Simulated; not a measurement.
Ideal-gas functions of Cl$_{2}$GeH$_{4}$Si, SMILES `Cl[SiH2][GeH2][Cl]` at 298.15 K and 1 bar, from a frequency run at PBE0-D4/def2-TZVP.

Molar mass 175.63 g/mol, point group C1 (symmetry number 1), electronic degeneracy 1, moments of inertia 160.056, 459.303, 560.21 u Å². Harmonic wavenumbers (cm⁻¹, unscaled): 32, 80, 132, 338, 394, 422, 491, 557, 637, 683, 732, 811, 857, 930, 2147, 2163, 2228, 2249.

Use S(trans) = R[1.5 ln M + 2.5 ln T − 1.1517]; rotational temperatures θ = 24.2544 K / I; S(rot) = R[ln(√π/σ · √(T³/θAθBθC)) + 1.5]; for each mode x = 1.438777 ν̃/T, S = R[x/(eˣ − 1) − ln(1 − e⁻ˣ)] and H = RT x/(eˣ − 1); 1 cm⁻¹ = 0.0119627 kJ/mol; R = 8.31446 J/(mol·K).

Problem. By hand: the entropy, in J/(mol·K).

Solution. Translation 173.3. Rotation: θ = 0.1515, 0.0528, 0.0433 K, giving 121.4. Vibration, mode by mode: 23.85, 16.28, 12.20, 5.11, 4.12, 3.70, 2.85, 2.22, 1.63, 1.37, 1.13, 0.83, 0.69, 0.52, 0.00, 0.00, 0.00, 0.00, in all 76.5. Electronic 0.0. Sum 371.2 J/(mol·K).

Problem. By hand: H − E and G − E in kJ/mol, counted from the electronic energy.

Solution. Zero-point energy ½ × 15883 × 0.0119627 = 95.0; thermal vibration 11.2; translation, rotation and pV give 4 RT = 9.9. H − E = 116.1 kJ/mol, and G − E = 116.1 − 298.15 × 371.2/1000 = 5.4 kJ/mol.

Vibration gives 21 % of the entropy, 52.3 J/(mol·K) of it from the modes under 150 cm⁻¹: soft modes count most, and the harmonic formula is weakest for them. The sum counts one conformer and one mirror image; others add a mixing term.

Wall times of runs on this molecule (8 atoms): PBE0-D4/def2-TZVP relaxation, 20 s; PBE0-D4/def2-TZVP vibrational analysis, 88 s. They ran on 4 threads of Arm Neoverse V2. The hosts were shared, and the program was a development build.
